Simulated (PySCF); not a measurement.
**Two-component Hartree-Fock for Ac⁵²⁺ (actinium, charge +52)**

Start: [Kr] 4d1; 4d5/2 filled at m_j = +5/2. Calculated with PySCF 2.14 in an uncontracted even-tempered set (16 s from 8 bohr⁻², ratio 2.8; 14 p from 10 bohr⁻², ratio 2.8; 9 d from 10 bohr⁻², ratio 2.8; 3 f from 37 bohr⁻², ratio 3): generalised Hartree-Fock with the X2C-1e Hamiltonian and a Gaussian nucleus; one run each with spin-orbit coupling (SO) screened by Boettger's factors, then bare. This is a chosen level, not necessarily the ground level.

| spinor shell | electrons | ε, screened SO (eV) | ε, bare SO (eV) | weight of nominal j (bare SO) | rms radius, bare SO (bohr) |
| --- | --- | --- | --- | --- | --- |
| 1s1/2 | 2 | -110136.4 | -110132.9 | 1.000 | 0.0161 |
| 2s1/2 | 2 | -22761.0 | -22759.9 | 1.000 | 0.0650 |
| 2p1/2 | 2 | -22006.7 | -22078.4 | 1.000 | 0.0544 |
| 2p3/2 | 4 | -18750.2 | -18731.3 | 1.000 | 0.0638 |
| 3s1/2 | 2 | -7731.0 | -7730.7 | 1.000 | 0.164 |
| 3p1/2 | 2 | -7398.4 | -7415.0 | 1.000 | 0.155 |
| 3d3/2 | 4 | -6101.7 | -6114.6 | 1.000 | 0.149 |
| 3d5/2 | 6 | -5941.7 | -5933.8 | 1.000 | 0.154 |
| 4s1/2 | 2 | -3586.1 | -3586.0 | 1.000 | 0.344 |
| 4p1/2 | 2 | -3438.1 | -3443.5 | 1.000 | 0.335 |
| 4p3/2 | 4 | -3185.9 | -3184.4 | 1.000 | 0.364 |
| 4d5/2 | 1 | -2928.5 | -2925.8 | 1.000 | 0.352 |

Q: Where does 3p3/2 lie, and what is the 3p spin-orbit splitting (bare SO)?

A: At -6613.6 eV, 801.44 eV above 3p1/2.

```tsv
quantity	screened SO	bare SO
E (hartree)	-23729.04416	-23732.67629
M_J	5/2	5/2
⟨J²⟩	8.751	8.751
⟨L²⟩	6.189	6.200
⟨S²⟩	0.938	0.950
```

Each row is a mean over spinors that exchange with the open shell spreads, by up to 18.178 eV (4p3/2).

Breit and QED terms are absent; they matter most for the inner s and p1/2 levels.

Densities and radii are taken from the X2C orbitals without a picture-change correction, which distorts them close to the nucleus.
